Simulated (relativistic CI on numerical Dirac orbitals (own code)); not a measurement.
Energy levels of Og LXXVI

Calculated at this level of theory: Dirac-Coulomb-Breit CI, KLI orbitals optimised for each configuration, a model potential for QED, unscaled Slater integrals (own radial code, finite nucleus).

Configurations in the expansion (outside the closed core [Ar] 3d10): 4s2 4p6 4d7, 4s2 4p6 4d6 4f, 4s2 4p5 4d8, 4s2 4p5 4d7 4f, 4s 4p6 4d8, 4s2 4p6 4d6 5s, 4s 4p6 4d7 4f, 4s2 4p6 4d5 4f 5s, 4s2 4p6 4d6 5p, 4s2 4p5 4d7 5s, 4s2 4p6 4d5 5s 5p, 4s2 4p6 4d6 5f, 4s2 4p6 4d6 6s, 4p6 4d8 4f, 4s 4p6 4d7 5s, 4p6 4d9, 4p5 4d10, 4p5 4d9 4f, 4s2 4p6 4d5 5s2, 4s2 4p6 4d4 4f 5s2, 4s2 4p5 4d5 4f 5s2, 4s 4p6 4d5 4f 5s2, 4p6 4d8 5s, 4p5 4d9 5s, 4p5 4d8 4f 5s, 4p6 4d7 5s2, 4p6 4d6 4f 5s2, 4p5 4d8 5s2, 4p5 4d7 4f 5s2. Double excitations out of closed p, d and f shells are left out; levels of such configurations are missing from the list, as are those of other unlisted configurations, and high levels can miss mixing partners.

The lowest level is 4s2 4p6 4d7 4F_9/2, with 51 % of that term; Hund's rules for 4s2 4p6 4d7 give 4F with J = 9/2, in agreement.

```
No.   Configuration  Term     J   E (eV)    %  Next component (%)  Lifetime (s)   jj configuration (%)
  1     4s2 4p6 4d7    4F   9/2    0.000   51               41 2G                         4d5/2^3 (99)
  2     4s2 4p6 4d7    2P   3/2   10.470   48               30 2D                        4d5/2^3 (100)
  3     4s2 4p6 4d7    2D   5/2   17.706   53               21 4P      1.22e-01           4d5/2^3 (99)
  4     4s2 4p6 4d7    4F   7/2  197.418   80               18 2G      9.93e-09  4d3/2^3 4d5/2^4 (100)
  5     4s2 4p6 4d7    4F   9/2  202.104   42               38 2H      1.87e-08  4d3/2^3 4d5/2^4 (100)
  6     4s2 4p6 4d7    4P   3/2  205.628   38               33 2D      1.04e-08  4d3/2^3 4d5/2^4 (100)
  7     4s2 4p6 4d7    4P   5/2  207.326   55               23 2D      1.79e-08   4d3/2^3 4d5/2^4 (99)
  8     4s2 4p6 4d7    2P   1/2  208.152   52               48 4P      1.52e-08  4d3/2^3 4d5/2^4 (100)
  9     4s2 4p6 4d7    2H  11/2  208.704  100                          2.16e-07  4d3/2^3 4d5/2^4 (100)
 10     4s2 4p6 4d7    2F   7/2  215.260   64               33 2G      8.69e-08  4d3/2^3 4d5/2^4 (100)
 11     4s2 4p6 4d7    2F   5/2  217.404   53               36 2D      4.18e-08   4d3/2^3 4d5/2^4 (99)
 12     4s2 4p6 4d7    2D   3/2  233.604   88                7 2P      3.47e-08  4d3/2^3 4d5/2^4 (100)
 13     4s2 4p6 4d7    4F   5/2  400.322   71               25 2D      5.82e-09  4d3/2^2 4d5/2^5 (100)
 14  4s2 4p6 4d6 4f   4G°   9/2  402.513   22              20 2H°      4.78e-11     4d5/2^2 4f5/2 (99)
 15     4s2 4p6 4d7    4P   3/2  403.872   37               36 4F      6.73e-09  4d3/2^2 4d5/2^5 (100)
 16     4s2 4p6 4d7    2H   9/2  407.329   54               38 2G      1.10e-08  4d3/2^2 4d5/2^5 (100)
 17  4s2 4p6 4d6 4f   4H°  11/2  408.302   21              20 2H°      1.89e-10     4d5/2^2 4f5/2 (98)
 18  4s2 4p6 4d6 4f   4F°   7/2  408.359   21              17 2G°      2.53e-11     4d5/2^2 4f5/2 (99)
 19     4s2 4p6 4d7    4P   1/2  408.512   52               48 2P      8.98e-09  4d3/2^2 4d5/2^5 (100)
 20     4s2 4p6 4d7    2G   7/2  409.020   49               34 2F      1.10e-08   4d3/2^2 4d5/2^5 (99)
 21  4s2 4p6 4d6 4f   4D°   5/2  411.236   19              18 4F°      5.16e-11     4d5/2^2 4f5/2 (99)
 22  4s2 4p6 4d6 4f   4D°   3/2  412.032   24              21 2D°      3.42e-10     4d5/2^2 4f5/2 (99)
 23  4s2 4p6 4d6 4f   4D°   1/2  412.462   54              31 2P°      4.52e-11     4d5/2^2 4f5/2 (99)
 24  4s2 4p6 4d6 4f   2I°  13/2  414.977   26              19 2K°      1.44e-05     4d5/2^2 4f5/2 (99)
 25  4s2 4p6 4d6 4f   2F°   5/2  415.543   26              22 4F°      7.81e-11     4d5/2^2 4f5/2 (99)
 26  4s2 4p6 4d6 4f   4P°   3/2  418.269   18              16 4D°      2.23e-11     4d5/2^2 4f5/2 (99)
 27  4s2 4p6 4d6 4f   2H°   9/2  419.213   25              23 2G°      1.73e-09     4d5/2^2 4f5/2 (99)
 28  4s2 4p6 4d6 4f   2G°   7/2  423.112   23              18 2F°      2.66e-10     4d5/2^2 4f5/2 (98)
 29     4s2 4p6 4d7    2D   5/2  429.117   62               23 2F      9.85e-09  4d3/2^2 4d5/2^5 (100)
 30  4s2 4p6 4d6 4f   2F°   5/2  438.308   34              27 4G°      4.76e-10     4d5/2^2 4f5/2 (98)
 31  4s2 4p6 4d6 4f   4H°  13/2  472.472   40              25 2I°      3.87e-07     4d5/2^2 4f7/2 (99)
 32  4s2 4p6 4d6 4f   2F°   7/2  475.013   31              20 4F°      9.55e-12     4d5/2^2 4f7/2 (98)
 33  4s2 4p6 4d6 4f   4I°  15/2  476.384   44              22 6H°      6.71e-07    4d5/2^2 4f7/2 (100)
 34  4s2 4p6 4d6 4f   4F°   9/2  482.414   27              26 2G°      2.03e-12     4d5/2^2 4f7/2 (94)
 35  4s2 4p6 4d6 4f   4G°  11/2  482.452   38              26 2H°      3.95e-10     4d5/2^2 4f7/2 (99)
 36  4s2 4p6 4d6 4f   2D°   3/2  484.225   32              23 2P°      6.46e-12     4d5/2^2 4f7/2 (97)
 37  4s2 4p6 4d6 4f   2G°   9/2  486.328   29              29 4F°      6.40e-12     4d5/2^2 4f7/2 (98)
 38  4s2 4p6 4d6 4f   2P°   1/2  487.012   33              25 4P°      2.74e-12     4d5/2^2 4f7/2 (93)
 39  4s2 4p6 4d6 4f   2D°   5/2  497.126   22              22 2F°      1.38e-12     4d5/2^2 4f7/2 (92)
 40  4s2 4p6 4d6 4f   4G°  11/2  499.586   27              23 2H°      5.20e-13     4d5/2^2 4f7/2 (90)
 41  4s2 4p6 4d6 4f   2D°   3/2  506.067   26              19 4D°      7.48e-13     4d5/2^2 4f7/2 (95)
 42  4s2 4p6 4d6 4f   2F°   7/2  507.160   31              21 4D°      6.29e-11     4d5/2^2 4f7/2 (99)
 43  4s2 4p6 4d6 4f   2F°   5/2  507.824   23              23 2D°      8.21e-13     4d5/2^2 4f7/2 (92)
 44  4s2 4p6 4d6 4f   2F°   7/2  510.775   25              19 4F°      6.67e-13     4d5/2^2 4f7/2 (90)
 45     4s2 4p5 4d8   4G°  11/2  561.032   81              15 2H°      4.80e-12   4p3/2^3 4d5/2^4 (95)
```

Energies count from the lowest computed level; ° marks odd parity; lifetimes are radiative, by E1, M1, E2, M2, E3 decay to levels of this space only; some are left blank where a channel outside the calculation adds to the decay or the decay crosses a small, uncertain gap. Filled j subshells are mostly left out of the jj labels.

The mean weight of the leading LS term, summed over parents, in these 45 levels is 42 %, and that of the leading jj configuration (from the same eigenvectors) 98 %, so jj coupling describes them better and the LS labels are nominal.

At this charge energies of transitions that change n are usually good to better than 1 %, and those within a shell (Δn = 0) to a few per cent.

LS names give the leading component of a level, which can be under half, so a name can repeat, a term be missing and a line seem to break the LS rules.

The run behind this needed 21 s on one thread of Arm Neoverse N1. The host was shared with other jobs, which can slow a run.
